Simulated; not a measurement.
C₃H₅F₃O (`CC(F)OC(F)F`). Total charge 0; spin multiplicity 1.

Cartesian coordinates in Å:
```
C -0.952 -0.704 1.353
C -0.582 -0.061 0.053
F -1.279 1.122 -0.100
O 0.783 0.226 0.072
C 1.310 0.628 -1.121
F 2.550 1.050 -0.874
F 1.393 -0.421 -1.976
H -2.026 -0.883 1.380
H -0.672 -0.047 2.177
H -0.427 -1.654 1.459
H -0.831 -0.678 -0.817
H 0.733 1.420 -1.608
```

(1) What are the harmonic wavenumbers in cm⁻¹ at PBE0-D4/def2-TZVP (finite differences of forces, unscaled)? (Estimate.)

(2) Is this a minimum?

(3) Give the ideal-gas thermochemistry at 298.15 K and 1 bar (rigid rotor, harmonic oscillator; point group C1, symmetry number 1).

(4) And at 400, 500, 600, 800 and 1000 K?

Results:

(1) Computed: 48, 97, 186, 229, 325, 464, 473, 553, 578, 707, 887, 968, 1092, 1110, 1147, 1176, 1192, 1216, 1370, 1386, 1398, 1414, 1451, 1477, 1481, 3070, 3075, 3106, 3163, 3167.

(2) Yes, all 30 modes are real.

(3) Zero-point energy 227.3 kJ/mol; H(298) − E = 248.5 kJ/mol; entropy 356.6 J/(mol·K), of which translation 167.9, rotation 116.1, vibration 72.5; G(298) − E = 142.2 kJ/mol. Modes under 100 cm⁻¹ are hindered rotations or soft bends, so the harmonic entropy is rough.

(4) 
| T (K) | H − E (kJ/mol) | S (J/mol/K) | G − E (kJ/mol) |
| --- | --- | --- | --- |
| 400 | 260.9 | 392.0 | 104.1 |
| 500 | 275.3 | 424.2 | 63.3 |
| 600 | 291.8 | 454.2 | 19.3 |
| 800 | 329.4 | 508.0 | -77.0 |
| 1000 | 371.5 | 554.9 | -183.4 |

Wall times of runs on this molecule (12 atoms): PBE0-D4/def2-TZVP relaxation, 26 s; PBE0-D4/def2-TZVP vibrational analysis, 3.9 min. They ran on 4 threads of Arm Neoverse V1. The hosts were shared, so the times are rough. The program was a development build.
